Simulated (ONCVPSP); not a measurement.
# Pseudopotential generation for Ba: ONCV, PBE, scalar-relativistic.

```
Element                 : Ba
Generator               : ONCVPSP 4.0.1
Type                    : optimised norm-conserving Vanderbilt (ONCV)
Functional              : PBE
Relativity              : scalar-relativistic
Frozen core             : [Xe]
Valence charge          : 2
Reference configuration : 5d0.5 6s1.5
Partial waves           : 6s: rc 1.90 bohr, ncon 3, nbas 7, qcut 3.1 1/bohr, 2 projectors, debl 1.3 Ha; p scattering state at 0.07 Ha: rc 3.65 bohr, ncon 3, nbas 7, qcut 1.8 1/bohr, 2 projectors, debl 2.3 Ha; 5d: rc 4.00 bohr, ncon 3, nbas 8, qcut 4.1 1/bohr, 2 projectors, debl 0.4 Ha; f scattering state at 0.15 Ha: rc 4.25 bohr, ncon 3, nbas 6, qcut 2.6 1/bohr, 2 projectors, debl 1.8 Ha
Local potential         : polynomial inside 1.20 bohr (lpopt 5, dvloc0 -1 Ha)
Core correction         : none
```

Is a potential produced?

No. ONCVPSP 4.0.1 stopped with "ERROR pspot: first pseudo wave function has node, program will stop": the optimised pseudo-wave of the first projector has a node, so the radial equation cannot be inverted for a potential. The 6s radius of 1.90 bohr lies inside the outermost node of the all-electron wave at 1.97 bohr. It happened in the s channel.

Timing: the ONCVPSP run behind this lasted 0.3 s of wall time on one thread (processor not recorded).
